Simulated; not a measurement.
Reactions of `F[Si](F)(F)[SiH3]`.

Computed with an electronic-structure code on PBE0-D4/def2-TZVP structures; ΔE is electronic, products minus reactants. CCSD(T)/CBS is the MP2 limit (def2-TZVPP, def2-QZVPP) plus CCSD(T) − MP2 in def2-TZVPP, frozen cores. This one scheme is used for every species. Functionals use def2-TZVPP. No spin–orbit coupling; open shells (•) take unrestricted orbitals. def2 core potentials past Kr. For Br, Ge, Sn outer-core shells are correlated without core-valence functions, which leaves a few kJ/mol of doubt a bond. Scalar relativity is left out up to krypton. Each species was taken in one conformer, which may not be the lowest.

```json
{"reaction": "`F[Si](F)(F)[SiH3]` + `CC(C)(C)N` → `CC(C)(C)N[Si](F)(F)F` + SiH₄", "r2SCAN-D4 (kcal/mol)": "-20.2", "MP2/CBS(def2) (kcal/mol)": "-22.1"}
{"reaction": "`F[Si](F)(F)[SiH3]` + `C=C[SiH2][GeH3]` → `F[SiH](F)[SiH3]` + `C=C[SiH](F)[GeH3]`", "r2SCAN-D4 (kcal/mol)": "8.6", "MP2/CBS(def2) (kcal/mol)": "8.1"}
{"reaction": "`F[Si](F)(F)[SiH3]` + `CC(F)(F)CCl` → `F[Si](F)([SiH3])Cl` + `CC(F)(F)CF`", "r2SCAN-D4 (kcal/mol)": "16.0", "MP2/CBS(def2) (kcal/mol)": "19.5"}
{"reaction": "`F[Si](F)(F)[SiH3]` + HBr → `F[Si](F)([SiH3])Br` + H–F", "r2SCAN-D4 (kcal/mol)": "13.9", "MP2/CBS(def2) (kcal/mol)": "11.2"}
{"reaction": "`F[Si](F)(F)[SiH3]` + `CN[SiH3]` → `CN([SiH3])[SiH3]` + `F[SiH](F)F`", "r2SCAN-D4 (kcal/mol)": "-13.1", "MP2/CBS(def2) (kcal/mol)": "-18.1"}
{"reaction": "`F[Si](F)(F)[SiH3]` + `NCC1CO1` → `N[Si](F)(F)[SiH3]` + `FCC1CO1`", "r2SCAN-D4 (kcal/mol)": "22.2", "MP2/CBS(def2) (kcal/mol)": "24.8"}
{"reaction": "`F[Si](F)(F)[SiH3]` + `C[CH2][SnH3]` → `F[Si](F)(F)[SnH3]` + `CC[SiH3]`", "r2SCAN-D4 (kcal/mol)": "-9.0", "MP2/CBS(def2) (kcal/mol)": "-8.7"}
{"reaction": "`F[Si](F)(F)[SiH3]` + `[CH3]`• → `F[Si](F)(F)[SiH2]`• + CH₄", "r2SCAN-D4 (kcal/mol)": "-18.7", "MP2/CBS(def2) (kcal/mol)": "-20.1"}
{"reaction": "`F[Si](F)(F)[SiH3]` + `O[Si](F)(Cl)O[SiH3]` → `F[Si](Cl)(O[SiH3])O[SiH3]` + `F[SiH](F)F`", "r2SCAN-D4 (kcal/mol)": "-25.7", "MP2/CBS(def2) (kcal/mol)": "-30.2"}
{"reaction": "`F[Si](F)(F)[SiH3]` + `[BH2][SnH2][CH3]` → `[BH2][SnH]([CH3])[SiH3]` + `F[SiH](F)F`", "r2SCAN-D4 (kcal/mol)": "-9.4", "MP2/CBS(def2) (kcal/mol)": "-13.0"}
```

Task: Give the CCSD(T)/CBS values in the same order. (Estimate.)

Result: The calculation gave: -20.7, 8.1, 18.3, 12.9, -15.6, 23.5, -8.2, -18.4, -28.1, -10.9 kcal/mol.

Largest T1 diagnostic: 0.014, for `F[Si](F)(F)[SiH2]`•.

Wall-clock times of runs on species here (2 to 19 atoms): PBE0-D4/def2-TZVPP single point (29 runs), 0.15 to 15 s each on 2 to 5 threads, plus one NVIDIA H100 GPU for 4 of the runs; CCSD(T)/def2-QZVPP single point (6 runs), 0.75 s to 2.6 min each on 2 threads, plus one NVIDIA H100 GPU for one of the runs; PBE0-D4/def2-TZVP relaxation (29 runs), 0.76 s to 4.3 min each on 2 to 5 threads, plus one NVIDIA H100 GPU for 4 of the runs; PBE0-D4/def2-TZVP vibrational analysis (22 runs), 1.2 s to 5.1 min each on 2 to 4 threads, plus one NVIDIA H100 GPU for one of the runs. They ran on various AMD EPYC, Arm Neoverse and Intel Xeon processors (where recorded). Some hosts and some GPUs were shared, so the times are rough. The program was a development build.
